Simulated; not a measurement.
All-electron atom: Tb0.5+ in [Xe] 4f7 5d1.5 6s2 (fractional occupations, a model configuration).

Method: Dirac Kohn-Sham, BLYP, spin-unpolarised, spherical densities, point nucleus; open shells are shared between the two j in proportion to 2j + 1; computed with a radial shooting solver on a logarithmic mesh with Libxc functionals.

Energy parts (Ry):
| part | energy |
|---|---|
| total | -23438.2641 |
| kinetic | 25640.0858 |
| electron-nucleus | -57621.4749 |
| Hartree | 9057.4734 |
| exchange-correlation | -514.3484 |

Orbitals (lengths in bohr, moments of r in powers of bohr; r(90%) holds 90 % of the orbital's charge):
\begin{tabular}{lrrrrr}
orbital & occ. & eigenvalue (Ry) & r(90%) & <r> & small-component weight \\ \hline
1s1/2 & 2 & -3809.403 & 0.0389 & 0.02150 & 5.88e-02 \\
2s1/2 & 2 & -632.3159 & 0.142 & 0.09095 & 1.30e-02 \\
2p1/2 & 2 & -600.9288 & 0.125 & 0.07589 & 1.31e-02 \\
2p3/2 & 4 & -546.0418 & 0.134 & 0.08284 & 1.21e-02 \\
3s1/2 & 2 & -141.4356 & 0.351 & 0.2390 & 4.14e-03 \\
3p1/2 & 2 & -127.7964 & 0.344 & 0.2286 & 4.08e-03 \\
3p3/2 & 4 & -116.4710 & 0.362 & 0.2419 & 3.81e-03 \\
3d3/2 & 4 & -92.97715 & 0.334 & 0.2141 & 3.69e-03 \\
3d5/2 & 6 & -90.50743 & 0.340 & 0.2182 & 3.61e-03 \\
4s1/2 & 2 & -29.14107 & 0.776 & 0.5399 & 1.33e-03 \\
4p1/2 & 2 & -23.79172 & 0.801 & 0.5507 & 1.25e-03 \\
4p3/2 & 4 & -21.24425 & 0.844 & 0.5804 & 1.15e-03 \\
4d3/2 & 4 & -12.42714 & 0.919 & 0.6124 & 9.86e-04 \\
4d5/2 & 6 & -11.96301 & 0.934 & 0.6227 & 9.59e-04 \\
4f5/2 & 3 & -1.47886 & 1.32 & 0.7877 & 6.02e-04 \\
4f7/2 & 4 & -1.41225 & 1.34 & 0.7975 & 5.92e-04 \\
5s1/2 & 2 & -4.32571 & 1.85 & 1.284 & 2.95e-04 \\
5p1/2 & 2 & -2.80869 & 2.09 & 1.429 & 2.39e-04 \\
5p3/2 & 4 & -2.43878 & 2.22 & 1.521 & 2.12e-04 \\
5d3/2 & 0.6 & -0.53192 & 3.70 & 2.341 & 9.19e-05 \\
5d5/2 & 0.9 & -0.50279 & 3.81 & 2.407 & 8.70e-05 \\
6s1/2 & 2 & -0.54350 & 5.21 & 3.564 & 3.95e-05 \\
\end{tabular}

The highest occupied level is 5d5/2 at -6.841 eV. The density falls to 0.001 e/bohr^3 at r = 4.96 bohr. Summed over all electrons, <r^2> = 71.80 bohr^2, which gives a Langevin (diamagnetic) susceptibility term of -56.9 x 10^-6 cm^3/mol.

Time and hardware: the run behind this took 0.24 s on one thread (processor not recorded).
